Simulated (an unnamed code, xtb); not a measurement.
One start, two levels: C4H7 (intended: SMILES [CH]=C(C)C), every atom displaced at random, sigma 0.30 A.

```xyz
11

C     -1.7414     0.1401     1.1064
C     -0.3704    -0.4821    -0.1366
C     -0.3504     0.9619    -0.7170
C      0.5031    -0.3681     0.3148
H     -1.7845    -0.8281     1.5473
H     -1.5708     1.4617    -1.0599
H      0.6298     1.7616    -0.6377
H      0.3152     0.5538    -1.7132
H      1.0743    -1.6159     1.0858
H      1.4024    -1.3221    -0.6328
H      1.8926    -0.2630     0.8430
```
Charge 0, spin multiplicity 2.

With GFN2-xTB in xtb the first stationary point (minimum) lies 501.4 kcal/mol below the start; the intended bonds are there; point group Cs.

What does PBE-D3(BJ)/def2-TZVP, unrestricted as run in the unnamed code give from the same start?

The same connectivity: the first stationary point (minimum) lies 507.7 kcal/mol below the start; the intended bonds are there; point group Cs.
Distances (Å): C1–C2 1.317, C1–H5 1.087, C2–C3 1.509, C2–C4 1.517, C3–H6 1.096, C3–H7 1.102, C3–H8 1.102, C4–H9 1.097, C4–H10 1.102, C4–H11 1.102; angles (°): C2–C1–H5 137.7, C1–C2–C3 122.6, C1–C2–C4 121.7, C3–C2–C4 115.7, C2–C3–H6 111.6, C2–C3–H7 110.4, C2–C3–H8 110.4, H6–C3–H7 108.7, H6–C3–H8 108.7, H7–C3–H8 106.9, C2–C4–H9 112.1, C2–C4–H10 110.2, C2–C4–H11 110.2, H9–C4–H10 108.5 (the first ones only). GFN2-xTB: This xTB method has no spin polarisation; the multiplicity only sets the occupations.
PBE-D3(BJ): <S²> = 0.76. Bonds are judged by distance (1.2 times the sum of covalent radii, 1.32 for bridging hydrogen, 1.5 where pieces are held stiffly; atoms across a flat four-ring of two O, N, S or halogen bridges, and doubly bridged s-block atoms, are not joined).
